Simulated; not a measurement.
The actinium ion Ac3+, 86 electrons, occupied as [Xe] 4f14 5d10 6s1 6p6 6d1 (not the ground configuration).

Calculated with a radial shooting solver on a logarithmic mesh with Libxc functionals: Dirac Kohn-Sham, PBE, spin-unpolarised, spherical densities, point nucleus; open shells fill j = l - 1/2 first.

Energy parts (eV):
| part | energy |
|---|---|
| total | -701599.18 |
| kinetic | 846262.76 |
| electron-nucleus | -1796951.68 |
| Hartree | 261327.58 |
| exchange-correlation | -12237.84 |

Orbitals (lengths in bohr, moments of r in powers of bohr):
orbital  occ.  eigenvalue (eV)      <r>       <r^4>  small-component weight
1s1/2       2        -106918.0  0.01432   2.327e-07                1.18e-01
2s1/2       2        -19737.56  0.05941  0.00003214                2.77e-02
2p1/2       2        -19007.98  0.04832  0.00001858                2.78e-02
2p3/2       4        -15756.53  0.05815  0.00003335                2.38e-02
3s1/2       2        -4940.579   0.1545    0.001147                9.44e-03
3p1/2       2        -4610.371   0.1455   0.0009798                9.39e-03
3p3/2       4        -3867.888   0.1632    0.001502                8.21e-03
3d3/2       4        -3340.554   0.1410   0.0009603                8.11e-03
3d5/2       6        -3187.471   0.1463    0.001087                7.81e-03
4s1/2       2        -1247.249   0.3374     0.02377                3.37e-03
4p1/2       2        -1100.233   0.3365     0.02447                3.27e-03
4p3/2       4        -910.0316   0.3723     0.03629                2.82e-03
4d3/2       4        -674.5723   0.3710     0.03907                2.61e-03
4d5/2       6        -639.3311   0.3819     0.04367                2.50e-03
4f5/2       6        -330.8222   0.3761     0.05053                2.16e-03
4f7/2       8        -321.9456   0.3816     0.05341                2.11e-03
5s1/2       2        -287.9055   0.7144      0.4583                1.04e-03
5p1/2       2        -232.6313   0.7475      0.5646                9.46e-04
5p3/2       4        -189.9095   0.8270      0.8457                7.98e-04
5d3/2       4        -109.3994   0.9413       1.543                6.15e-04
5d5/2       6        -103.1786   0.9701       1.743                5.83e-04
6s1/2       1         -64.8388    1.575       10.83                2.53e-04
6p1/2       2         -49.0079    1.752       17.01                2.04e-04
6p3/2       4         -41.6392    1.950       26.01                1.66e-04
6d3/2       1         -22.7845    2.606       88.27                9.40e-05
6d5/2       0         -22.0484    2.682       98.62                8.94e-05

The highest occupied level is 6d3/2 at -22.785 eV. The density falls to 0.001 e/bohr^3 at r = 3.95 bohr. Summed over all electrons, <r^2> = 55.85 bohr^2, which gives a Langevin (diamagnetic) susceptibility term of -44.2 x 10^-6 cm^3/mol.

Run time: the calculation behind this took 0.2 s on one thread (processor not recorded).
